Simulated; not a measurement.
`CS[SiH](O)O` + NH₃ → `CS[SiH](N)O` + H₂O  (ligand exchange at the Si–O bond)

Program: an electronic-structure code. Geometries: PBE0-D4/def2-TZVP. ΔE: electronic, gas phase. CBS: MP2 limit from def2 TZ/QZ plus the TZ coupled-cluster correction, frozen cores. This one scheme is used for every species. DFT in def2-TZVPP. One conformer a species, not always the lowest.

```csv
level,ΔE (kJ/mol)
r2SCAN-D4,50.3
r2SCAN,50.9
```

(1) What does CCSD(T)/CBS give? (Best estimate.)

Largest T1 diagnostic among the species: 0.011.

Answers

(1) Computed: +45.2 kJ/mol. The listed levels differ from it by 5.1, 5.7 kJ/mol.

In def2-TZVPP, CCSD(T) changes the Hartree–Fock value by −5.8 kJ/mol (the triples alone add −0.4 kJ/mol) and MP2 changes it by −6.8 kJ/mol. The D4 term adds −3.3 kJ/mol with B3LYP and −1.8 kJ/mol with PBE0; it sums over pairs of atoms, weighted by their polarisabilities, and B3LYP, whose exchange is more repulsive, gets the larger term.

B3LYP here is the variant with VWN-RPA as its local correlation; programs differ in this.

CCSD(T)/CBS has its own doubt, a few kJ/mol and more with outer-core shells, so smaller differences from it don't rank the levels.

Wall-clock times of runs on species here (3 to 12 atoms): PBE0-D4/def2-TZVPP single point (4 runs), 0.2 to 3.9 s each; CCSD(T)/def2-TZVPP single point (4 runs), 0.3 s to 4 min each. They ran on 2 to 4 threads of AMD EPYC 7R13 or Arm Neoverse V1 (where recorded). Some hosts were shared, and the program was a development build.
